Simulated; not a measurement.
CH₈AsBrGaNSi, SMILES `C[As]([SiH3])[Ga]([NH2])[Br]`, relaxed with RKS PBE0-D4/def2-TZVP from a GFN2-xTB geometry. The force threshold is 0.005 eV/Å; the program also tests the step.

Charge 0, multiplicity 1.

Start:

```xyz
14

C    -1.551    1.514   -0.766
As   -1.451   -0.254    0.151
Si   -0.160   -1.315   -1.504
Ga    0.660    0.223    1.272
N     1.464   -0.802    2.572
Br    2.077    1.965    0.683
H    -2.189    1.428   -1.647
H    -0.571    1.877   -1.087
H    -1.994    2.259   -0.102
H     0.924   -0.469   -2.035
H     0.443   -2.540   -0.959
H    -1.029   -1.674   -2.633
H     1.026   -1.594    3.027
H     2.351   -0.618    3.029
```

**Question.** How much energy does the relaxation release, and in how many steps? (Best estimate.)

**Answer.** Computed: 2.16 kcal/mol, in 25 steps, 1 of them rejected.

**Question.** Which bonds change most? (An estimate is asked.)

**Answer.** The program gave: As2–Ga4 from 2.437 to 2.392 Å; Ga4–N5 from 1.840 to 1.806 Å; Si3–H12 from 1.469 to 1.488 Å; Si3–H11 from 1.470 to 1.487 Å.

**Question.** Give the relaxed structure. (Best estimate.)

**Answer.** The calculation gave: 
```xyz
14

C    -1.436    1.575   -0.895
As   -1.402   -0.100    0.172
Si   -0.214   -1.430   -1.371
Ga    0.610    0.338    1.390
N     1.560   -0.859    2.352
Br    1.483    2.473    1.435
H    -2.180    1.451   -1.681
H    -0.471    1.819   -1.334
H    -1.744    2.387   -0.238
H     1.010   -0.769   -1.903
H     0.174   -2.699   -0.700
H    -1.109   -1.738   -2.519
H     1.319   -1.831    2.441
H     2.400   -0.617    2.850
```

Wall times of runs on this molecule (14 atoms): PBE0-D4/def2-TZVP relaxation, 57 s; PBE0-D4/def2-TZVP vibrational analysis, 2.4 min. They ran on one NVIDIA H100 GPU, with 2 threads of AMD EPYC 7R13. The hosts and some GPUs were shared, so the times are rough. The program was a development build.
